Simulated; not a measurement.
Consider the substitution at a C–C bond: `BCC(F)Br` + HI → `FC(Br)I` + `BC`.

Gas-phase electronic energies from the program, PBE0-D4/def2-TZVP geometries. CCSD(T)/CBS adds triple-zeta CCSD(T) − MP2 to the extrapolated MP2 energy (def2 sets, frozen cores). This one scheme is used for every species. def2 core potentials past Kr. For Br, I outer-core shells are correlated without core-valence functions, which leaves a few kJ/mol of doubt a bond. Scalar relativity is left out up to krypton. One conformer a species, not always the lowest.

```
   species  CCSD(T)/CBS(def2) energy (Eh)
`BCC(F)Br`                    -2776.99253
        HI                     -298.03592
 `FC(Br)I`                    -3009.18101
      `BC`                      -65.83255
```

Q: Work out ΔE.

A: ΔE = (-3009.18101) + (-65.83255) − (-2776.99253) − (-298.03592) = 0.01489 Eh = +0.41 eV.

Largest T1 diagnostic among the species: 0.010.

In def2-TZVPP, CCSD(T) changes the Hartree–Fock value by −0.13 eV (the triples alone add −0.04 eV) and MP2 changes it by −0.20 eV. From PBE to PBE0 (25 % exact exchange), in def2-TZVPP and without D4, ΔE moves by +0.10 eV.

Wall times of runs on species here (2 to 10 atoms): PBE0-D4/def2-TZVPP single point (4 runs), 0.35 to 3.1 s each; CCSD(T)/def2-TZVPP single point (4 runs), 0.8 s to 3.4 min each. They ran on 2 to 4 threads of Arm Neoverse V2 (where recorded). Some hosts were shared with other jobs. The program was a development build.
